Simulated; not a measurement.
Reactions of `[SiH3][SiH2][InH2]`.

Calculated with an electronic-structure code (gas phase, PBE0-D4/def2-TZVP geometries, no zero-point term in ΔE). CBS: MP2 limit from def2 TZ/QZ plus the TZ coupled-cluster correction, frozen cores. This one scheme is used for every species. DFT in def2-TZVPP. def2 core potentials past Kr. For As, Ge, In outer-core shells are correlated without core-valence functions, which leaves a few kJ/mol of doubt a bond. Scalar relativity is left out up to krypton. Each species was taken in one conformer, which may not be the lowest.

```
                                                                        reaction  CCSD/CBS(def2) (kJ/mol)  MP2/CBS(def2) (kJ/mol)  PBE-D4 (kJ/mol)  PBE0-D4 (kJ/mol)
           `[SiH3][SiH2][InH2]` + `N[SiH2]F` → `F[SiH2]N[SiH2][SiH3]` + `[InH3]`                       -4                      -2                8                 3
                     `[SiH3][SiH2][InH2]` + `NCN` → `NCN[SiH3]` + `[SiH3][InH2]`                      -34                     -38              -15               -20
                                 `[SiH3][SiH2][InH2]` + H₂ → `[InH3]` + disilane                       19                      32               30                25
                            `[SiH3][SiH2][InH2]` + H₂S → `[SH][InH2]` + disilane                      -65                     -69              -58               -59
`[SiH3][SiH2][InH2]` + `[CH3][AlH][OH]` → `[CH3][AlH][O][SiH2][SiH3]` + `[InH3]`                      -60                     -56              -41               -49
        `[SiH3][SiH2][InH2]` + `[SH][GeH3]` → `[SiH3][SiH2][S][GeH3]` + `[InH3]`                      -20                     -26              -17               -19
   `[SiH3][SiH2][InH2]` + `N[SiH](Cl)Cl` → `[SiH3]N[SiH](Cl)Cl` + `[SiH3][InH2]`                      -43                     -46              -22               -28
                         `[SiH3][SiH2][InH2]` + NH₃ → `N[SiH2][SiH3]` + `[InH3]`                        6                       9               17                13
                         `[SiH3][SiH2][InH2]` + `OBF` → `FB[O][InH2]` + disilane                      -29                     -30              -12                -9
            `[SiH3][SiH2][InH2]` + `CO[AsH2]` → `CO[AsH][SiH3]` + `[SiH3][InH2]`                       -4                      -7                1                 1
```

Q: Give the CCSD(T)/CBS values in the same order. (Estimate.)

A: Computed: -3, -32, 25, -65, -57, -21, -41, 9, -30, -3 kJ/mol.

Largest T1 diagnostic: 0.016, for `FB[O][InH2]`.

Wall times of runs on species here (2 to 14 atoms): PBE-D4/def2-TZVPP single point (23 runs), 0.1 to 6 s each on 2 to 4 threads; PBE0-D4/def2-TZVPP single point (23 runs), 0.05 to 8 s each on 2 to 4 threads; CCSD(T)/def2-TZVPP single point (23 runs), 0.1 s to 18 min each on 2 to 4 threads, plus one NVIDIA H100 GPU for 3 of the runs; PBE0-D4/def2-TZVP relaxation (23 runs), 0.15 s to 2.6 min each on 2 to 4 threads; PBE0-D4/def2-TZVP vibrational analysis (18 runs), 0.15 s to 13 min each on 2 to 4 threads. They ran on various AMD EPYC and Arm Neoverse processors (where recorded). Some hosts and some GPUs were shared with other jobs. The program was a development build.
